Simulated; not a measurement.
Problem. Name a neutral molecule of B, C, N, Si and H with HOMO–LUMO gap (ωB97M-V/def2-TZVPP) between 11.70 and 12.00 eV and HOMO energy (B3LYP/def2-TZVPP) between -8.00 and -7.70 eV (PBE0-D4/def2-TZVP geometry).

Solution. `BN(C)[SiH2][SiH3]` (11.93 eV, -7.82 eV); `BN(C)[SiH3]` (11.96 eV, -7.79 eV); `BN([SiH3])CC` (11.85 eV, -7.72 eV). Other molecules can fit too; these were computed, each in one conformer that needn't be the lowest.

B3LYP here is the variant with VWN-RPA as its local correlation; programs differ in this.

Wall times of runs on species here: PBE0-D4/def2-TZVP vibrational analysis (3 runs), 3.8 to 7.2 min each. They ran on 2 to 4 threads of Arm Neoverse N1 or Arm Neoverse V1 (where recorded). Some shared hosts; development build.
